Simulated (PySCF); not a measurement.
(EtZn-mu-OMe)2, C6H16O2Zn2 (singlet state).
Geometry (PBE0-D3(BJ)/def2-SVP, Å), atoms numbered from 1 in this order:
```
atom  x, y, z in Å
Zn1   -1.358   -0.267    0.682
C2    -3.197   -0.815    1.099
C3    -4.060   -1.138   -0.118
O4     0.475   -0.866    0.964
C5     0.962   -1.931    1.717
Zn6    1.425    0.557    0.029
C7     3.262    1.102   -0.402
C8     3.878    0.406   -1.614
O9    -0.410    1.133   -0.289
C10   -0.897    2.288   -0.894
H11   -3.152   -1.688    1.775
H12   -3.668   -0.011    1.691
H13   -4.166   -0.271   -0.792
H14   -3.638   -1.957   -0.724
H15   -5.083   -1.448    0.162
H16    1.948   -2.269    1.349
H17    0.283   -2.803    1.671
H18    1.084   -1.669    2.786
H19    3.267    2.196   -0.553
H20    3.889    0.928    0.491
H21    3.301    0.589   -2.535
H22    4.909    0.748   -1.814
H23    3.926   -0.687   -1.484
H24   -1.895    2.121   -1.340
H25   -0.995    3.128   -0.179
H26   -0.231    2.629   -1.708
```

The closed-shell ground state was solved at several levels (PySCF, density fitting, gas phase, non-relativistic).

| level | basis functions | total energy (Eh) | HOMO (eV) | LUMO (eV) | gap (eV) | dipole (D) |
| --- | --- | --- | --- | --- | --- | --- |
| CAM-B3LYP/def2-SVPD | 362 | -3946.8453 | -8.02 | 0.55 | 8.57 | 0.40 |
| PBE/pcSseg-1 (pcSseg-2 on Zn) | 362 | -3946.5655 | -5.46 | -0.70 | 4.76 | 0.30 |
| PBE0/pcSseg-1 (pcSseg-2 on Zn) | 362 | -3946.6343 | -6.64 | 0.18 | 6.82 | 0.37 |

(1) Estimate the row for B3LYP/pcSseg-1 (pcSseg-2 on Zn), a basis of 362 functions; the other rows only guide the guess.

(2) Over all these levels, which gives the widest orbital gap and which the narrowest?

(3) In the pcSseg-1 (pcSseg-2 on Zn) basis, how does the gap go with the fixed share of exact exchange?

(4) How far do the dipole and the HOMO energy spread over the levels?

Results:

(1) Total energy -3947.7164 Eh, HOMO -6.43 eV, LUMO -0.10 eV, gap 6.33 eV, dipole 0.36 D.

(2) CAM-B3LYP/def2-SVPD (range-separated hybrid) has the widest, 8.57 eV, and PBE/pcSseg-1 (pcSseg-2 on Zn) (GGA) the narrowest, 4.76 eV. Functional and basis both differ between the two, so the spread mixes both effects.

(3) PBE (0 %) 4.76 eV; B3LYP (20 %) 6.33 eV; PBE0 (25 %) 6.82 eV. Each rise in the share widens the gap here.

(4) The dipole runs from 0.30 to 0.40 D (mean 0.36 D) and the HOMO from -8.02 to -5.46 eV.

Wall time of the runs with 26 atoms in the input: B3LYP/pcSseg-1 Zn:pcSseg-2 NMR shielding, 63 s; PBE/pcSseg-1 Zn:pcSseg-2 NMR shielding, 69 s; PBE0/pcSseg-1 Zn:pcSseg-2 NMR shielding, 77 s; TDDFT CAM-B3LYP/def2-SVPD, 2.7 min. They ran on 2 threads of AMD EPYC 9R45. This isn't a like-for-like benchmark. The hosts were shared with other jobs, which can slow a run.
